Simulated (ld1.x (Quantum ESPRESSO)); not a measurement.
**Building the TM potential for potassium (PBE, non-relativistic).**

```json
{
  "Element": "K",
  "Generator": "ld1.x (Quantum ESPRESSO) 7.5",
  "Type": "norm-conserving Troullier–Martins (Kleinman–Bylander form)",
  "Functional": "PBE",
  "Relativity": "non-relativistic",
  "Frozen core": "[Ne]",
  "Valence charge": "9",
  "Reference configuration": "3s2 3p6 4s1 4p0",
  "Partial waves": "3p (bound): rc 1.45 bohr; 3d channel at 0.5 Ry: rc 1.50 bohr; 3s (bound): rc 0.40 bohr",
  "Local potential": "the s channel",
  "Core correction": "none"
}
```

Occupied shells without a wave of their own: 4s. They enter only through the test configuration that unscreens the potential.

(1) Does this generation succeed?

## Answers

(1) No. ld1.x (Quantum ESPRESSO) 7.5 stopped with "run_pseudo: Errors in PS-KS equation": the pseudo-atom solver did not find the valence states with the expected number of nodes, which is the usual sign of a ghost state. The 3s radius of 0.40 bohr lies inside the outermost node of the all-electron wave at 0.48 bohr. Before that it printed "Warning: n=1, l=0 expected 0 nodes, found 1".

Timing: the run behind this lasted 0.39 s of wall time on one thread (processor not recorded).
